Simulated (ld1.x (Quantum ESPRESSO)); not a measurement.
oxygen (O) ultrasoft: all-electron and pseudo phase curves

- Element: oxygen (O)
- Generator: ld1.x (Quantum ESPRESSO) 7.5
- Type: ultrasoft
- Functional: LDA (PZ)
- Relativity: scalar-relativistic
- Frozen core: [He]
- Valence charge: 6
- Reference configuration: 2s2 2p4
- Partial waves: 2s (bound): rcut 0.60, rcutus 0.80 bohr; 2s channel at -1.4 Ry: rcut 0.60, rcutus 0.80 bohr; 2p (bound): rcut 0.95, rcutus 1.30 bohr; 2p channel at -0.3 Ry: rcut 0.95, rcutus 1.30 bohr; 3d channel at 0.2 Ry: rcut 1.10, rcutus 1.25 bohr; 3d channel at 2.15 Ry: rcut 1.10, rcutus 1.25 bohr
- Local potential: all-electron potential smoothed inside 0.70 bohr (lloc = -2)
- Core correction: Bessel-smoothed model core inside 0.60 bohr
- Augmentation charge: built from norm-conserving waves at rcut, not smoothed further

The phase is arctan(r·u′/u) with u = r·R(r), unwrapped; energies in Ry, scanned from -4 to 5 Ry. A pole is an energy at which the radial function vanishes at the test radius. The pseudo phase is shifted by a multiple of π to meet the all-electron one at the reference energy, and phase errors are pseudo minus all-electron; the curves can meet again beyond the range given. Levels narrower than the energy grid can be missing from the lists of poles.

```csv
channel,radius (bohr),reference energy (Ry),"poles, all-electron","poles, pseudo",unbroken range about the reference energy with phases within 0.05 rad,phase error 1 Ry above the reference energy (rad)
s,1.40,-1.75,0.75,0.75,the whole range,-0.000
p,1.40,-0.68,1.38,1.38,the whole range,-0.000
d,1.40,0.20,none,none,the whole range,+0.000
```

The ghost test of this file was not conclusive. Its overlap operator is not positive definite in a basis up to 400 Ry (lowest eigenvalue d -0.61), so the file is unfit for use: the generalised eigenproblem breaks down once the basis is large enough, and its test numbers describe a broken file.

Phases in the p channel:

```
E (Ry)  all-electron  pseudo
 -4.00         1.145   1.145
 -3.52         1.099   1.099
 -3.04         1.035   1.035
 -2.56         0.939   0.939
 -2.08         0.781   0.781
 -1.60         0.490   0.490
 -1.12        -0.056  -0.056
 -0.64        -0.714  -0.714
 -0.16        -1.127  -1.127
  0.32        -1.344  -1.344
  0.80        -1.471  -1.472
  1.28        -1.556  -1.556
  1.76        -1.619  -1.619
  2.24        -1.670  -1.671
  2.72        -1.714  -1.715
  3.20        -1.756  -1.758
  3.68        -1.797  -1.800
  4.16        -1.840  -1.845
  4.64        -1.888  -1.896
```

Timing: the calculation behind this needed 2.1 s on one thread (processor not recorded).
